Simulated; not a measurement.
Values are calculated unless marked as measured or tabulated.
Question: Ionisation of Cm86+, [Ne], to Cm87+, [He] 2s2 2p5, under several functionals. Scalar-relativistic Kohn-Sham, spin-unpolarised, spherical densities, point nucleus; a radial shooting solver on a logarithmic mesh with Libxc functionals. Known Delta-SCF values: PW91 28990 eV. What does HCTH/407 give, and what is its highest occupied eigenvalue?

Answer: 29008 eV by Delta-SCF; the 2p eigenvalue is -28789 eV. NIST: 27740 eV (theoretical).

Beside tabulated values, note that spin-unpolarised runs miss the spin-polarisation part of the exchange energy of open shells, and scalar-relativistic runs lack spin-orbit coupling.

Cost: 18 timed runs behind this needed 0.05 to 0.06 s of wall time each (median 0.05 s), on one thread (processor not recorded).
